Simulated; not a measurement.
Task: These are the eigenvalues of the occupied orbitals of an atom or ion with whole-number occupations (hartree). All-electron calculation, scalar-relativistic Kohn-Sham, PBE, spin-polarised, spherical densities, finite nucleus; Fermi nuclear charge, rms radius of each element as measured or else 0.836 A^(1/3) + 0.57 fm. Program: a radial shooting solver on a logarithmic mesh with Libxc functionals.

orbital  eigenvalue
1s up     -3955.684
1s down   -3955.662
2s up     -749.5104
2s down   -749.4991
2p up     -633.6040
2p down   -633.5863
3s up     -204.0098
3s down   -203.9962
3p up     -171.5086
3p down   -171.4933
3d up     -141.8487
3d down   -141.8337
4s up     -67.31743
4s down   -67.29126
4p up     -56.60069
4p down   -56.57163
4d up     -45.32278
4d down   -45.28867
4f up     -33.21534
4f down   -33.17746
5s up     -30.12160
5s down   -29.94782
5p up     -26.36567

Which element is it, and in what charge state? The configuration may be excited. Open shells, if any, are filled with parallel spins first.

Result: Z = 89, actinium, charge +25: Ac25+ in [Kr] 4d10 4f14 5s2 5p2. The list shows which subshells hold electrons but not how many an open one holds; the 1s level, -3955.7 hartree, gives Z - s = 88.9 by -(Z - s)^2/2, which with screening and relativity narrows Z to a few neighbours, and the depths of the outer levels then fix element, charge and occupations together.

Time and hardware: the calculation behind this needed 0.23 s on one thread (processor not recorded).
